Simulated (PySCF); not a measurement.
BH2F, SMILES BF. The structure is a stationary point at PBE0-D3(BJ)/def2-TZVPD.

TDDFT-B3LYP/def2-TZVPD (PySCF) puts the lowest singlet excitations at 6.02, 8.42, 9.13, 9.71, 10.10, 10.17 eV.

**Question.** What are the lowest excitation roots from ADC(2)/aug-cc-pVDZ (PySCF 2.14.0)? (An estimate is asked for; the answer gives what the named calculation found.)

**Answer.** 6.35, 9.08, 9.50, 9.97, 10.28, 10.48 eV. S1 differs by 0.32 eV (second minus first; roots are paired by order, and the bases may differ).
